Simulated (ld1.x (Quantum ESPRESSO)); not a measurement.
**An all-electron radial function and its pseudo partner (plutonium (Pu))**

Columns: radius, all-electron u(r) and pseudo u(r) of the 7s shell (level -3.75 eV) of plutonium in the configuration [Xe] 4f14 5d10 6s2 5f6 6p6 6d0.5 7s1.5 7p0; PBE, scalar-relativistic, TM semilocal scheme, ld1.x (Quantum ESPRESSO) 7.5.

```
r (bohr)  all-electron  pseudo
   0.163       -0.0143  0.0160
   0.325       -0.0297  0.0319
   0.488        0.1605  0.0479
   0.650        0.0837  0.0640
   0.813       -0.0931  0.0804
   0.975       -0.2188  0.0973
   1.138       -0.2575  0.1152
   1.300       -0.2242  0.1349
   1.463       -0.1455  0.1575
   1.625       -0.0454  0.1840
   1.788        0.0608  0.2162
   1.950        0.1617  0.2545
   2.113        0.2528  0.2996
   2.275        0.3306  0.3492
   2.438        0.3955  0.4005
   2.600        0.4472  0.4478
   2.763        0.4873  0.4873
   2.925        0.5166  0.5166
   3.088        0.5370  0.5370
   3.250        0.5495  0.5495
   3.413        0.5554  0.5554
   3.575        0.5557  0.5557
   3.738        0.5513  0.5513
   3.900        0.5430  0.5430
   4.063        0.5314  0.5314
   4.225        0.5174  0.5174
```

How many radial nodes do the two functions have?

The all-electron 7s function has n − l − 1 = 6 (the table is too coarse to show those close to the nucleus); the pseudo-wave has 0, since the states of the same l below it are removed with the core.

At about which radius was the pseudo-wave matched?

2.90 bohr, where the columns begin to agree (steps of 0.16 bohr).

Where does each function peak?

Outermost all-electron maximum near 3.58 bohr, pseudo maximum near 3.58 bohr (to the table’s step).

Is the pseudo-wave norm-conserving?

Yes: the TM semilocal scheme keeps the norm inside the radius equal to the all-electron one, which fixes the energy derivative of the logarithmic derivative at the level.

Cost: the calculation behind this took 2.2 s of wall time on one thread (processor not recorded).
